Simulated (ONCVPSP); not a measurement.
## rhenium (Re): ONCV pseudisation with PBE, scalar-relativistic reference atom.

Input for ONCVPSP 4.0.1:

```
# ATOM AND REFERENCE CONFIGURATION
# atsym  z   nc   nv     iexc    psfile
  Re 75.00   10    5        4      upf
#
#   n    l    f
    1    0    2.00
    2    0    2.00
    2    1    6.00
    3    0    2.00
    3    1    6.00
    3    2   10.00
    4    0    2.00
    4    1    6.00
    4    2   10.00
    4    3   14.00
    5    0    2.00
    5    1    6.00
    5    2    5.00
    6    0    1.75
    6    1    0.25
#
# PSEUDOPOTENTIAL AND OPTIMIZATION
# lmax
    2
#
#   l,   rc,      ep,       ncon, nbas, qcut
    0    1.90    0.00    4    7    8.20
    1    1.60    0.00    4    7    9.90
    2    2.40    0.00    4    8    6.30
#
# LOCAL POTENTIAL
# lloc, lpopt,  rc(5),   dvloc0
    4    5    1.45    1.00
#
# VANDERBILT-KLEINMAN-BYLANDER PROJECTORs
# l, nproj, debl
    0    2    3.90
    1    2    2.90
    2    2    0.40
#
# MODEL CORE CHARGE
# icmod, fcfact, rcfact
    4    0.40    0.00
#
# LOG DERIVATIVE ANALYSIS
# epsh1, epsh2, depsh
   -5.00    5.00    0.04
#
# OUTPUT GRID
# rlmax, drl
    6.00    0.01
#
# TEST CONFIGURATIONS
# ncnf
    4
# nvcnf
#   n    l    f
    5
    5    0    2.00
    5    1    6.00
    5    2    5.00
    6    0    2.00
    6    1    0.00
#
    5
    5    0    2.00
    5    1    6.00
    5    2    5.00
    6    0    1.00
    6    1    0.00
#
    5
    5    0    2.00
    5    1    6.00
    5    2    5.00
    6    0    0.00
    6    1    0.00
#
    5
    5    0    2.00
    5    1    6.00
    5    2    4.00
    6    0    0.00
    6    1    0.00
#
```

Command:

```bash
oncvpsp.x < Re.dat > Re.out
```

Resulting log (shortened: citation, most of the input echo, consistency checks and plot data are left out):

```
ONCVPSP  (Optimized Norm-Conservinng Vanderbilt PSeudopotential)
scalar-relativistic version 4.0.1

#   n    l    f        energy (Ha)
    1    0    2.00    -2.6337553E+03
    2    0    2.00    -4.5665046E+02
    2    1    6.00    -3.9846547E+02
    3    0    2.00    -1.0573585E+02
    3    1    6.00    -8.8582090E+01
    3    2   10.00    -6.9151995E+01
    4    0    2.00    -2.2079007E+01
    4    1    6.00    -1.6453679E+01
    4    2   10.00    -9.3997168E+00
    4    3   14.00    -1.5712460E+00
    5    0    2.00    -3.1494794E+00
    5    1    6.00    -1.7442486E+00
    5    2    5.00    -2.1238032E-01
    6    0    1.75    -2.2975635E-01
    6    1    0.25    -5.6998317E-02

Reference configufation results
  iterations    30
  all-electron total energy (Ha)   -1.66921844D+04

Begin loop to  construct optimized pseudo wave functions
and semi-local pseudopoentials for all angular momenta

Calculating optimized projector #   1

 for l=   0

    Fraction of norm inside rc  0.982686
    Optimizing pswf for qcut=   8.21 a_B^-1,  ecut=  33.67 Ha
    Residual kinetic energy error=  5.50D-08 Ha

    Energy error per electron        Cutoff
         Ha          eV             Ha
         0.01000     0.27211       14.42
         0.00100     0.02721       19.59
         0.00010     0.00272       23.82
         0.00001     0.00027       27.19

Calculating optimized projector #   2

 for l=   0

    Fraction of norm inside rc  0.115426
    Optimizing pswf for qcut=   8.21 a_B^-1,  ecut=  33.67 Ha
    Residual kinetic energy error=  4.96D-08 Ha

    Energy error per electron        Cutoff
         Ha          eV             Ha
         0.01000     0.27211       11.76
         0.00100     0.02721       18.51
         0.00010     0.00272       23.43
         0.00001     0.00027       27.22

Calculating optimized projector #   1

 for l=   1

    Fraction of norm inside rc  0.837247
    Optimizing pswf for qcut=   9.89 a_B^-1,  ecut=  48.92 Ha
    Residual kinetic energy error=  1.47D-07 Ha

    Energy error per electron        Cutoff
         Ha          eV             Ha
         0.01000     0.27211       21.37
         0.00100     0.02721       29.11
         0.00010     0.00272       35.10
         0.00001     0.00027       39.91

Calculating optimized projector #   2

 for l=   1

    Fraction of norm inside rc  0.021649
    Optimizing pswf for qcut=   9.89 a_B^-1,  ecut=  48.92 Ha
    Residual kinetic energy error=  8.07D-09 Ha

    Energy error per electron        Cutoff
         Ha          eV             Ha
         0.01000     0.27211        6.42
         0.00100     0.02721       20.92
         0.00010     0.00272       29.59
         0.00001     0.00027       36.13

   Wellstate for l =  2  n =  6
     eigenvalue =   0.1876
     asymptotic potential =   0.6876
     half-point radius =  8.6935

Calculating optimized projector #   1

 for l=   2

    Fraction of norm inside rc  0.767182
    Optimizing pswf for qcut=   6.31 a_B^-1,  ecut=  19.89 Ha
    Residual kinetic energy error=  7.29D-07 Ha

    Energy error per electron        Cutoff
         Ha          eV             Ha
         0.01000     0.27211       10.65
         0.00100     0.02721       13.61
         0.00010     0.00272       15.92
         0.00001     0.00027       17.95

Calculating optimized projector #   2

 for l=   2

    Fraction of norm inside rc  0.076697
    Optimizing pswf for qcut=   6.31 a_B^-1,  ecut=  19.89 Ha
    Residual kinetic energy error=  2.06D-07 Ha

    Energy error per electron        Cutoff
         Ha          eV             Ha
         0.01000     0.27211        8.16
         0.00100     0.02721       11.78
         0.00010     0.00272       14.69
         0.00001     0.00027       16.86

Construct Vanderbilt / Kleinmman-Bylander projectors

B matrix Hermiticity error, ll=   0
   1   2    4.1850E-04

  Orthonormal projector coefficients  8.5718E+00  9.6533E-01

B matrix Hermiticity error, ll=   1
   1   2    1.3039E-04

  Orthonormal projector coefficients  6.6788E+01  2.1854E+00

B matrix Hermiticity error, ll=   2
   1   2    2.3891E-05

  Orthonormal projector coefficients  1.9056E+00 -5.1139E-01

Model core correction analysis
  based on d2Exc/dn_idn_j

d2excae - all-electron derivatives

   -2.904364D-02   -2.524735D-02   -1.136097D-02   -1.633010D-03
   -7.156832D-04
   -2.524737D-02   -2.522205D-02   -1.500372D-02   -2.553942D-03
   -7.466454D-04
   -1.136098D-02   -1.500373D-02   -1.806081D-02   -1.213517D-02
   -5.384376D-03
   -1.632909D-03   -2.553617D-03   -1.213364D-02   -2.409789D-02
   -1.783272D-02
   -7.156834D-04   -7.465488D-04   -5.381936D-03   -1.782142D-02
   -2.731198D-02

d2excps - pseudofunction derivatives with no core correction

   -5.180922D-02   -3.417289D-02   -1.310293D-02   -3.643751D-03
   -1.160813D-03
   -3.417425D-02   -3.209889D-02   -1.691298D-02   -3.223770D-03
   -1.045495D-03
   -1.310315D-02   -1.691308D-02   -1.911513D-02   -1.235706D-02
   -5.450782D-03
   -3.645047D-03   -3.223474D-03   -1.235550D-02   -2.434934D-02
   -1.788385D-02
   -1.160928D-03   -1.045424D-03   -5.448333D-03   -1.787258D-02
   -2.733766D-02

rms 2nd derivative error    5.474046E-03

rmatch, rhocmatch    0.9123   11.5522

Coarse scan for minimum error
  matrix elements: rms 2nd-derivative errors (mHa)
  column index : amplitude prefactor to rhocmatch
  row index : scale prefactor to rmatch

         1.500  2.000  2.500  3.000  3.500  4.000  4.500  5.000  5.500  6.000

  1.0    3.594  3.307  3.077  2.886  2.723  2.581  2.455  2.342  2.239  2.144
  1.1    3.213  2.848  2.551  2.303  2.091  1.906  1.742  1.594  1.461  1.341
  1.2    2.813  2.368  2.004  1.697  1.434  1.205  1.005  0.830  0.683  0.565
  1.3    2.403  1.878  1.446  1.083  0.776  0.524  0.353  0.330  0.441  0.600
  1.4    1.993  1.394  0.907  0.523  0.317  0.434  0.679  0.932  1.173  1.399
  1.5    1.598  0.953  0.504  0.461  0.752  1.086  1.405  1.700  1.973  2.224
  1.6    1.246  0.659  0.615  0.976  1.386  1.770  2.121  2.442  2.735  3.004
  1.7    0.987  0.710  1.066  1.548  2.004  2.418  2.791  3.129  3.436  3.716
  1.8    0.893  1.030  1.559  2.097  2.583  3.017  3.404  3.753  4.067  4.353
  1.9    0.991  1.424  2.038  2.609  3.115  3.562  3.959  4.313  4.631  4.919

Nelder-Mead iteration
 converged in  12 steps
amplitude prefactor, scale prefactor
    4.0439    1.3552

Optimized Teter model core charge

d2excps - pseudofunction derivatives with core correction

   -2.947562D-02   -2.463901D-02   -1.098414D-02   -1.911631D-03
   -7.343778D-04
   -2.463894D-02   -2.570305D-02   -1.532495D-02   -2.629933D-03
   -7.754480D-04
   -1.098410D-02   -1.532496D-02   -1.868414D-02   -1.223999D-02
   -5.387217D-03
   -1.911535D-03   -2.629601D-03   -1.223842D-02   -2.418748D-02
   -1.785252D-02
   -7.343773D-04   -7.753526D-04   -5.384770D-03   -1.784125D-02
   -2.732496D-02

rms 2nd derivative error    2.991536E-04

Pseudoatom total energy  -79.640251

Diagnostic tests using Vanderbilt-Kleinman-Bylander pseudopotentials
  1 or more projectors used as specified by nproj input data

   l    rcore       rmatch      e in        delta e   norm test  slope test

   0   1.9040057   1.9618155  -3.1494794   0.0000054   1.0002068   1.0001859
   0   1.9040057   1.9618155  -0.2297564   0.0000023   1.0000360   1.0000256

   1   1.6007622   1.6493648  -1.7442486   0.0001039   0.9999774   1.0000465
   1   1.6007622   1.6493648  -0.0569983   0.0000091   1.0004316   1.0001188

   2   2.4043047   2.4773046  -0.2123803  -0.0000025   1.0000759   1.0000761
   2   2.4043047   2.4773046   0.1876197  -0.0000040   1.0001536   1.0001536

 Testing for bound ghosts
   n   l    E NL Schr. Eq   E Basis Diag.   E Cutoff

   1   0       -3.149474       -3.149474     52.83
   2   0       -0.229754       -0.209535     52.83

   2   1       -1.744145       -1.744128     87.16
   3   1       -0.056989        0.120708     87.16

   3   2       -0.212383       -0.211990     59.66

 Testing for highly-localized positive-energy ghosts
       l    <radius>/rc     E Basis Diag.   E Cutoff

       1        0.809294       79.232274     87.16  WARNING - GHOST(+)

Test configuration 0

   n   l     f        eae           eps        diff
   1   0  2.0000-2633.75534507
   2   0  2.0000 -456.65045514
   2   1  6.0000 -398.46547362
   3   0  2.0000 -105.73585189
   3   1  6.0000  -88.58209000
   3   2 10.0000  -69.15199450
   4   0  2.0000  -22.07900737
   4   1  6.0000  -16.45367941
   4   2 10.0000   -9.39971681
   4   3 14.0000   -1.57124602
   5   0  2.0000   -3.14947939   -3.14947398    5.41D-06
   5   1  6.0000   -1.74424864   -1.74414470    1.04D-04
   5   2  5.0000   -0.21238032   -0.21238285   -2.53D-06
   6   0  1.7500   -0.22975635   -0.22975401    2.34D-06
   6   1  0.2500   -0.05699832   -0.05698925    9.07D-06

    Total energies and differences
      AE_ref= -1.66921844D+04  AE_tst= -1.66921844D+04  dif=  0.00D+00
      PS_ref= -7.96402514D+01  PS_tst= -7.96402514D+01  dif=  9.95D-14
      PSP excitation error= -9.95D-14

Test configuration 1

   n   l     f        eae           eps        diff
   1   0  2.0000-2633.73871380
   2   0  2.0000 -456.63410350
   2   1  6.0000 -398.44912426
   3   0  2.0000 -105.71941967
   3   1  6.0000  -88.56565872
   3   2 10.0000  -69.13558594
   4   0  2.0000  -22.06253706
   4   1  6.0000  -16.43721694
   4   2 10.0000   -9.38327472
   4   3 14.0000   -1.55480569
   5   0  2.0000   -3.13294052   -3.13265157    2.89D-04
   5   1  6.0000   -1.72761312   -1.72744225    1.71D-04
   5   2  5.0000   -0.19723111   -0.19724507   -1.40D-05
   6   0  2.0000   -0.21841899   -0.21840502    1.40D-05

    Total energies and differences
      AE_ref= -1.66921844D+04  AE_tst= -1.66922272D+04  dif= -4.28D-02
      PS_ref= -7.96402514D+01  PS_tst= -7.96830615D+01  dif= -4.28D-02
      PSP excitation error=  1.27D-05

Test configuration 2

   n   l     f        eae           eps        diff
   1   0  2.0000-2634.02579288
   2   0  2.0000 -456.91906887
   2   1  6.0000 -398.73414772
   3   0  2.0000 -106.00467843
   3   1  6.0000  -88.85092106
   3   2 10.0000  -69.42069518
   4   0  2.0000  -22.34795228
   4   1  6.0000  -16.72259074
   4   2 10.0000   -9.66852308
   4   3 14.0000   -1.84001823
   5   0  2.0000   -3.41860063   -3.41973107   -1.13D-03
   5   1  6.0000   -2.01427839   -2.01445406   -1.76D-04
   5   2  5.0000   -0.47561849   -0.47560408    1.44D-05
   6   0  1.0000   -0.46610948   -0.46612392   -1.44D-05

    Total energies and differences
      AE_ref= -1.66921844D+04  AE_tst= -1.66918873D+04  dif=  2.97D-01
      PS_ref= -7.96402514D+01  PS_tst= -7.93430672D+01  dif=  2.97D-01
      PSP excitation error= -1.10D-04

Test configuration 3

   n   l     f        eae           eps        diff
   1   0  2.0000-2634.35423161
   2   0  2.0000 -457.24468089
   2   1  6.0000 -399.05984850
   3   0  2.0000 -106.33033121
   3   1  6.0000  -89.17658001
   3   2 10.0000  -69.74620089
   4   0  2.0000  -22.67370831
   4   1  6.0000  -17.04829363
   4   2 10.0000   -9.99405792
   4   3 14.0000   -2.16536127
   5   0  2.0000   -3.74364655   -3.74701391   -3.37D-03
   5   1  6.0000   -2.33935568   -2.34018645   -8.31D-04
   5   2  5.0000   -0.78703669   -0.78698633    5.04D-05

    Total energies and differences
      AE_ref= -1.66921844D+04  AE_tst= -1.66912875D+04  dif=  8.97D-01
      PS_ref= -7.96402514D+01  PS_tst= -7.87430012D+01  dif=  8.97D-01
      PSP excitation error= -3.43D-04

Test configuration 4

psatom: WARNING lschvkbb convergence error n,l,iter=   3   1   3
ea(ii),et,emin,emax -5.698925E-02 -6.268817E-02 -6.268817E-02 -6.268817E-02
run_config: WARNING for fully non-local PS atom, stg. 1
 WARNING no output for configuration 5
```

The run took about 6.3 s on one core of a shared server CPU.
